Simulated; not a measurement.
Effect of the nuclear size on the rutherfordium ion Rf12+, [Rn] 5f6. Calculated with a radial shooting solver on a logarithmic mesh with Libxc functionals: Dirac Kohn-Sham, relativistic LDA (MacDonald-Vosko exchange, VWN5 correlation), spin-unpolarised, spherical densities, finite nucleus; open shells are shared between the two j in proportion to 2j + 1; Fermi nuclear charge, rms radius 5.95 fm. The rms radius is varied about that value; shifts are against it.

rms radius (fm),total energy shift (eV),density at nucleus (e/bohr^3),1s1/2 shift (meV),2s1/2 shift (meV),5p1/2 shift (meV),6s1/2 shift (meV),6p1/2 shift (meV),6p3/2 shift (meV),7s1/2 (empty) shift (meV)
5.0305,-340,1.914e+07,-125000,-24200,-48.6,-126,-10.6,8.97,-44.6
5.7389,-80.3,1.732e+07,-29500,-5690,-11.5,-29.7,-2.52,2.12,-10.5
5.9532,0,1.684e+07,0.000,0.000,0.000,0.000,0.000,0.000,0.000
6.1973,92.3,1.633e+07,34000,6540,13.3,34.2,2.90,-2.43,12.1
6.6497,266,1.547e+07,97800,18800,38.3,98.3,8.37,-7.01,34.8

Slopes of the eigenvalues against <r^2> in GHz/fm^2, as finite differences over the two radii next to the reference (eigenvalue slopes, not the field-shift constants of lines): 1s1/2 2810000, 2s1/2 541000, 5p1/2 1090, 6s1/2 2820, 6p1/2 239, 6p3/2 -201, 7s1/2 (empty) 1000.

Run times: 5 timed runs behind this needed 0.25 to 0.26 s of wall time each (median 0.25 s), on one thread (processor not recorded).
